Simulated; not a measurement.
The numbers below are computed, except where a source is named.
Ionisation of Po, [Hg] 6p4, to Po+, [Hg] 6p3, under several functionals. Scalar-relativistic Kohn-Sham, spin-unpolarised, spherical densities, finite nucleus; a radial shooting solver on a logarithmic mesh with Libxc functionals.

functional         E(Po) (hartree)  Exc (hartree)  IE (eV)  -e(HOMO) (eV)  <r> HOMO (bohr)  IE error (eV)
Wu-Cohen GGA           -22184.0555      -401.3113    9.257          5.651            2.808         +0.838
exchange-only PBE      -22180.2994      -397.4867    8.361          4.829            2.885         -0.057
XLYP                   -22187.6855      -404.9090    9.103          5.506            2.841         +0.685
revPBE                 -22185.8701      -403.1323    9.153          5.570            2.821         +0.735
exchange-only LDA      -22164.9270      -382.1519    8.304          4.754            2.862         -0.114
exchange-only B88      -22181.9730      -399.1613    8.361          4.818            2.870         -0.057
OLYP                   -22193.0171      -410.5382    9.000          5.410            2.818         +0.582
BP86                   -22187.8573      -405.1033    9.358          5.760            2.817         +0.940
BLYP                   -22186.5413      -403.7686    9.083          5.484            2.836         +0.664

NIST Atomic Spectra Database: 8.418 eV (measured). Closest: exchange-only B88. The Delta-SCF values span 1.05 eV, the total energies 28.09 hartree. The highest occupied level is 6p. Spin polarisation and multiplet splitting are left out, so open shells lie too high by an amount that depends on their filling. Spin-orbit splitting is averaged out at the scalar-relativistic level.

Beside tabulated values, note that spin-unpolarised runs miss the spin-polarisation part of the exchange energy of open shells, and scalar-relativistic runs lack spin-orbit coupling.

Timing: 18 timed runs behind this needed 0.19 to 0.21 s of wall time each (median 0.2 s), on one thread (processor not recorded).
